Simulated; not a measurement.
Family: M@E16 Frank-Kasper cages with 68 valence electrons. All species are isolated molecules in the gas phase. Each species was relaxed from one start; no search for lower structures was made at this level. Multiplicities of some members were assumed. In the def2 sets, heavy atoms carry core potentials.

Computed with PBE-D3(BJ)/def2-SVPD // PBE-D3(BJ)/def2-SVP.

```csv
species,HOMO–LUMO gap (eV),vertical ionisation energy (Delta-SCF) (eV),vertical electron affinity (Delta-SCF) (eV),mean distance from the central atom to its bonded neighbours (Å)
Ti@Si16,?,7.53,1.83,2.770
Zr@Si16 (Zr@Si16),2.34,7.66,?,?
Hf@Si16 (Hf@Si16),?,?,1.99,2.830
Sc@Si16- (Sc@Si16-),2.29,–,–,2.809
Nb@Si16+ (Nb@Si16+),2.53,?,5.35,2.795
Ta@Si16+ (Ta@Si16+),?,11.26,5.35,2.808
Hf@Ge16 (Hf@Ge16),2.04,7.20,1.99,2.998
Sc@Ge16- (Sc@Ge16-),1.88,–,–,2.990
```

Task: Complete the blanks.

Result: 
- Ti@Si16, HOMO–LUMO gap (eV): 2.37
- Zr@Si16 (Zr@Si16), vertical electron affinity (Delta-SCF) (eV): 2.00
- Zr@Si16 (Zr@Si16), mean distance from the central atom to its bonded neighbours (Å): 2.826
- Hf@Si16 (Hf@Si16), HOMO–LUMO gap (eV): 2.32
- Hf@Si16 (Hf@Si16), vertical ionisation energy (Delta-SCF) (eV): 7.62
- Nb@Si16+ (Nb@Si16+), vertical ionisation energy (Delta-SCF) (eV): 11.29
- Ta@Si16+ (Ta@Si16+), HOMO–LUMO gap (eV): 2.52
